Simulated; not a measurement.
Reactions of `C=NBCCl`.

Gas-phase electronic energies from the program, PBE0-D4/def2-TZVP geometries. CCSD(T)/CBS adds triple-zeta CCSD(T) − MP2 to the extrapolated MP2 energy (def2 sets, frozen cores). This one scheme is used for every species. DFT in def2-TZVPP. def2 core potentials past Kr. For I, Se outer-core shells are correlated without core-valence functions, which leaves a few kJ/mol of doubt a bond. Scalar relativity is left out up to krypton. Each species was taken in one conformer, which may not be the lowest. Close contacts that the SMILES don't draw, and that count in the energies: Cl···B 2.18 Å in `[AlH2][BH]CCl`; Cl···Al 2.70 Å in `[NH2][AlH][CH2]Cl`.

```
                                                         reaction  CCSD(T)/CBS(def2) (kcal/mol)
                                `C=NBCCl` + H–F → `C=NBF` + `CCl`                         -25.4
`C=NBCCl` + `[AlH2][CH2][SiH3]` → `C=NBC[SiH3]` + `[AlH2][CH2]Cl`                           4.3
                   `C=NBCCl` + `[AlH3]` → `[AlH2][BH]CCl` + `C=N`                             ?
            `C=NBCCl` + `[SiH3][SeH]` → `ClC[SiH2][SeH]` + `BN=C`                             ?
 `C=NBCCl` + `[NH2][AlH][CH2]Cl` → `C=N[BH][AlH][NH2]` + `ClCCCl`                          10.4
                                `C=NBCCl` + H₂O → `OBCCl` + `C=N`                             ?
                                 `C=NBCCl` + HI → `C=NBI` + `CCl`                         -14.7
                                          `C=NBCCl` → `CC(=N)BCl`                          -7.3
                           `C=NBCCl` + SiH₄ → `C=NBC[SiH3]` + HCl                         -16.4
```

**Question.** Fill in the missing values. (Best estimate.)

**Answer.** The calculation gave: `C=NBCCl` + `[AlH3]` → `[AlH2][BH]CCl` + `C=N`: +33.2 kcal/mol; `C=NBCCl` + `[SiH3][SeH]` → `ClC[SiH2][SeH]` + `BN=C`: +1.4 kcal/mol; `C=NBCCl` + H₂O → `OBCCl` + `C=N`: -9.0 kcal/mol.

Largest T1 diagnostic: 0.017, for `C=N[BH][AlH][NH2]`.

Wall times of runs on species here (2 to 13 atoms): PBE0-D4/def2-TZVPP single point (23 runs), 0.15 to 5 s each on 2 to 4 threads; PBE0-D4/def2-TZVP relaxation (23 runs), 0.65 s to 3.3 min each on 2 to 4 threads; CCSD(T)/def2-TZVPP single point (23 runs), 0.25 s to 2.7 min each on 2 to 4 threads, plus one NVIDIA H100 GPU for one of the runs; PBE0-D4/def2-TZVP vibrational analysis (20 runs), 0.8 s to 2.7 min each on 2 to 4 threads. They ran on various AMD EPYC, Arm Neoverse and Intel Xeon processors (where recorded). Some hosts and some GPUs were shared, so the times are rough. The program was a development build.
